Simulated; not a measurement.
The numbers below are computed, except where a source is named.
All-electron atom: Ts in [Rn] 5f14 6d10 7s2 7p5 (a chosen configuration; the ground configuration is not known).

Code: a radial shooting solver on a logarithmic mesh with Libxc functionals. Model: scalar-relativistic Kohn-Sham, B86b exchange with PBE correlation, spin-polarised, spherical densities, finite nucleus; open shells are filled with parallel spins first (spin-orbit coupling, left out, can overturn this in heavy ions); Fermi nuclear charge, rms radius 6.13 fm (estimated from 0.836 A^(1/3) + 0.57 fm).

Energy parts (hartree):
part                        energy
total                  -52891.4852
kinetic                 73102.0652
electron-nucleus      -143713.6598
Hartree                 18466.3680
exchange-correlation     -746.2585

Orbitals (lengths in bohr, moments of r in powers of bohr; r(max) is where P^2 peaks):
orbital  occ.  eigenvalue (hartree)    r(max)      <r^2>   <1/r>
1s up       1             -7985.342  0.004617  0.0001192   211.7
1s down     1             -7985.342  0.004617  0.0001192   211.7
2s up       1             -1663.909   0.03127   0.001723   49.91
2s down     1             -1663.909   0.03127   0.001723   49.91
2p up       3             -1206.227   0.02996   0.001900   33.37
2p down     3             -1206.227   0.02996   0.001900   33.37
3s up       1             -451.2391   0.09150    0.01134   17.51
3s down     1             -451.2388   0.09150    0.01134   17.51
3p up       3             -329.9368    0.1018    0.01422   13.09
3p down     3             -329.9366    0.1018    0.01422   13.09
3d up       5             -263.2033   0.08482    0.01228   11.66
3d down     5             -263.2031   0.08482    0.01228   11.66
4s up       1             -132.2505    0.2033    0.05058   7.610
4s down     1             -132.2502    0.2033    0.05058   7.610
4p up       3             -93.09194    0.2318    0.06627   5.986
4p down     3             -93.09162    0.2318    0.06627   5.986
4d up       5             -67.76135    0.2351    0.07171   5.323
4d down     5             -67.76102    0.2351    0.07171   5.323
4f up       7             -45.15476    0.1973    0.06407   4.944
4f down     7             -45.15445    0.1973    0.06407   4.944
5s up       1             -36.20128    0.4031     0.1918   3.621
5s down     1             -36.20068    0.4031     0.1918   3.621
5p up       3             -23.01864    0.4683     0.2641   2.891
5p down     3             -23.01811    0.4683     0.2641   2.891
5d up       5             -13.62395    0.5136     0.3345   2.477
5d down     5             -13.62329    0.5136     0.3345   2.477
5f up       7              -5.15248    0.5553     0.4506   2.067
5f down     7              -5.15159    0.5553     0.4506   2.067
6s up       1              -7.57317    0.7831     0.7506   1.695
6s down     1              -7.57165    0.7831     0.7507   1.695
6p up       3              -3.78891    0.9539      1.171   1.297
6p down     3              -3.78757    0.9539      1.170   1.297
6d up       5              -1.14804     1.180      2.071  0.9606
6d down     5              -1.14384     1.179      2.058  0.9628
7s up       1              -0.90935     1.676      3.927  0.6919
7s down     1              -0.89608     1.671      3.896  0.6954
7p up       3              -0.23593     2.375      9.229  0.4429
7p down     2              -0.21640     2.370      9.398  0.4411

The highest occupied level is 7p down at -5.888 eV. The density falls to 0.001 e/bohr^3 at r = 4.85 bohr. The electron density at the nucleus is 6.52e+07 e/bohr^3 (large components only). Spin moment in Bohr magnetons: 1. Summed over all electrons, <r^2> = 97.46 bohr^2, which gives a Langevin (diamagnetic) susceptibility term of -77.2 x 10^-6 cm^3/mol.

The calculation behind this took 0.42 s (wall time) on one thread (processor not recorded).
